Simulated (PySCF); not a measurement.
Match the calculated data to a structure.

All candidates are C6H8O.

- NMR, other nuclei: isotropic shieldings of nuclei other than C and H, by class: 187 (1 O) ppm [GIAO PBE0/pcSseg-1]
- UV, first state: lowest singlet excitation: 5.64 eV (220 nm, f = 0.226) [TDDFT B3LYP/def2-SVPD]
- Dipole: 1.28 D [B3LYP/def2-SVPD]
- 1H NMR: chemical shifts (computed TMS as zero) by class: 4.89 (1 H), 4.42 (1 H), 3.68 (2 H), 2.38 (1 H), 1.43 (3 H) ppm [GIAO PBE0/pcSseg-1]
- Rotational structure: rotational constants A, B, C: 5.888, 1.499, 1.213 GHz [GFN2-xTB]
- 13C NMR: chemical shifts (computed TMS as zero) by class: 152.4 (1 C), 98.1 (1 C), 85.0 (1 C), 83.3 (1 C), 65.4 (1 C), 17.2 (1 C) ppm [GIAO PBE0/pcSseg-1]
- Couplings: largest of the computed one-bond spin–spin couplings (means over like bonds): 13C–1H +266.8, 13C–13C +204.4, 13C–1H +174.9, 13C–1H +163.6, 13C–1H +146.9 (×2), 13C–1H +133.9 (×3), 13C–13C +113.8, 13C–13C +89.8 Hz [B3LYP/pcJ-1, spin–dipole term left out]
- Triplet: lowest triplet excitation (Tamm–Dancoff): 3.58 eV [TDA B3LYP/def2-SVPD]

The electronic properties come from PySCF, for the isolated species, density fitting. Levels stand in brackets. The structure is a single GFN2-xTB conformer in the gas phase; no vibrational or solvent corrections. NMR classes are plain means over equivalent atoms (diastereotopic ones count apart unless rotation or inversion swaps them), as if these changed places fast.

**Question.** Which candidate is it?
A. `C=C[C@@H]1C=COC1`
B. `C#CC(=C)OCC`
C. `C=C1COCC1=C`
D. `Cc1ccoc1C`
E. `CCc1ccoc1`

**Answer.** B. It is `C#CC(=C)OCC`. Numbering: `[CH:1]#[C:2][C:3](=[CH2:4])[O:5][CH2:6][CH3:7]`. Its formula, C6H8O, gives 3 degrees of unsaturation: 0 rings and 3 π bonds in the structure found. 6 carbons fall into 6 classes; from least to most shielded: vinylic carbon bearing oxygen [C3] (152.4 ppm), terminal =CH2 carbon [C4] (98.1 ppm), alkyne carbon [C2] (85.0 ppm), terminal alkyne carbon [C1] (83.3 ppm), sp3 carbon bound to oxygen [C6] (65.4 ppm), methyl carbon [C7] (17.2 ppm). Hydrogen classes from least to most shielded: 1 H on a terminal =CH2 carbon, C4 (4.89 ppm), 1 H on a terminal =CH2 carbon, C4 (4.42 ppm), 2 H on an sp3 carbon bound to oxygen, C6 (3.68 ppm), 1 H on a terminal alkyne carbon, C1 (2.38 ppm), 3 H on a methyl carbon, C7 (1.43 ppm). The other shieldings belong to: 187 ppm, ether oxygen [O5]. The couplings run between: +266.8 Hz, terminal alkyne carbon [C1] and its hydrogen; +204.4 Hz, terminal alkyne carbon [C1] and alkyne carbon [C2]; +174.9 Hz, terminal =CH2 carbon [C4] and its hydrogen; +163.6 Hz, terminal =CH2 carbon [C4] and its hydrogen; +146.9 Hz, sp3 carbon bound to oxygen [C6] and its hydrogen (with 1 like pair); +133.9 Hz, methyl carbon [C7] and its hydrogen (with 2 like pairs); +113.8 Hz, alkyne carbon [C2] and vinylic carbon bearing oxygen [C3]; +89.8 Hz, vinylic carbon bearing oxygen [C3] and terminal =CH2 carbon [C4]. S1 is mainly HOMO→LUMO (weight 0.89); the largest Löwdin shares of the orbital it empties are 0.33 on the terminal =CH2 carbon, 0.19 on the vinylic carbon bearing oxygen, 0.15 on the ether oxygen and 0.12 on the terminal alkyne carbon, of the orbital it fills 0.25 on the terminal =CH2 carbon, 0.20 on the vinylic carbon bearing oxygen, 0.19 on the terminal alkyne carbon and 0.15 on the alkyne carbon. The optimised geometry has point group Cs and is an asymmetric top.

The others, at the same levels:
- `CCc1ccoc1` fails: its computed 13C shifts are 147.7 (1 C), 143.4 (1 C), 135.7 (1 C), 118.0 (1 C), 23.1 (1 C), 21.8 (1 C) ppm, 1H shifts are 7.45 (1 H), 7.38 (1 H), 6.56 (1 H), 2.57 (2 H), 1.21 (3 H) ppm and rotational constant A is 6.775 GHz (against 5.888 GHz).
- `Cc1ccoc1C` fails: its computed 13C shifts are 151.7 (1 C), 144.1 (1 C), 121.9 (1 C), 119.8 (1 C), 13.9 (1 C), 11.9 (1 C) ppm, 1H shifts are 7.28 (1 H), 6.46 (1 H), 2.44 (3 H), 2.18 (3 H) ppm and rotational constant A is 3.616 GHz (against 5.888 GHz).
- `C=C[C@@H]1C=COC1` fails: its computed 13C shifts are 155.0 (1 C), 151.6 (1 C), 119.3 (1 C), 107.0 (1 C), 77.1 (1 C), 54.1 (1 C) ppm, 1H shifts are 6.32 (1 H), 5.99 (1 H), 5.28 (1 H), 5.17 (1 H), 4.81 (1 H), 4.67 (1 H), 4.20 (1 H), 3.74 (1 H) ppm and lowest singlet excitation is 5.08 eV (244 nm, f = 0.043) (against 5.64 eV).
- `C=C1COCC1=C` fails: it has 3 carbon classes against 6; its computed 13C shifts are 154.2 (2 C), 108.4 (2 C), 78.2 (2 C) ppm, 1H shifts are 5.90 (2 H), 5.31 (2 H), 4.77 (4 H) ppm and rotational constant A is 3.745 GHz (against 5.888 GHz).

Each candidate is one conformer, not necessarily the lowest. The conformers computed, where there is a choice (atom-mapped SMILES and torsion angles):
- `[CH:1]#[C:2][C:3](=[CH2:4])[O:5][CH2:6][CH3:7]`: C2–C3–O5–C6 180°, C3–O5–C6–C7 180°
- `[CH3:1][CH2:2][c:3]1[cH:4][cH:5][o:6][cH:7]1`: C1–C2–C3–C4 -83°
- `[CH2:1]=[CH:2][C@@H:3]1[CH:4]=[CH:5][O:6][CH2:7]1`: C1–C2–C3–C4 -121°

Cost: 10 timed runs behind this (inputs of 15 atoms) took 17 to 73 s of wall time each (median 31 s), on one thread of Arm Neoverse N1 or Arm Neoverse V1 (where recorded). Among them: PBE0/pcSseg-1 NMR shielding (5 runs), 17 to 33 s each; TDDFT B3LYP/def2-SVPD (2 runs), 28 to 33 s each; B3LYP/pcJ-1 indirect spin-spin coupling, 39 s. This isn't a like-for-like benchmark. Some hosts were shared with other jobs, which can slow a run.
